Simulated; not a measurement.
All-electron atom: Hs IV in [Rn] 5f14 6d4 7s1. Method: Dirac Kohn-Sham, Slater X-alpha with alpha = 1.032, spin-unpolarised, spherical densities, finite nucleus; open shells fill j = l - 1/2 first; Fermi nuclear charge, rms radius 5.97 fm (estimated from 0.836 A^(1/3) + 0.57 fm); computed with a radial shooting solver on a logarithmic mesh with Libxc functionals.

Normalised radial functions P(r) = r R(r) (large component), r in bohr:

```
   r/bohr * 6p1/2 (the largest magnitude, 1.16, reaches the edge; | marks zero)
0.0006291                             |*
0.0008526                             |*
 0.001165                             |*
 0.001579                             |*
 0.002139                             |*
   0.0029                             | *
 0.003961                             | *
 0.005369                             |  *
 0.007276                             |   *
 0.009861                             |    *
  0.01336                             |     *
  0.01826                             |     *
  0.02474                             |    *
  0.03353                             | *
  0.04545                          *  |
  0.06209                      *      |
  0.08415                      *      |
    0.114                            *|
   0.1546                             |       *
   0.2095                             |        *
   0.2862                         *   |
   0.3878              *              |
   0.5256                      *      |
   0.7123                             |              *
   0.9732                             |                          *
    1.319                             |                    *
    1.787                             |        *
    2.422                             | *
    3.283                             *
    4.485                             *
    6.079                             *
```

6p1/2: eigenvalue -111.63 eV, 4 radial nodes at r = 0.0384, 0.117, 0.267, 0.579 bohr, <r> = 1.09 bohr, 90 % of the charge inside 1.54 bohr.

Run time: the calculation behind this needed 0.22 s on one thread (processor not recorded).
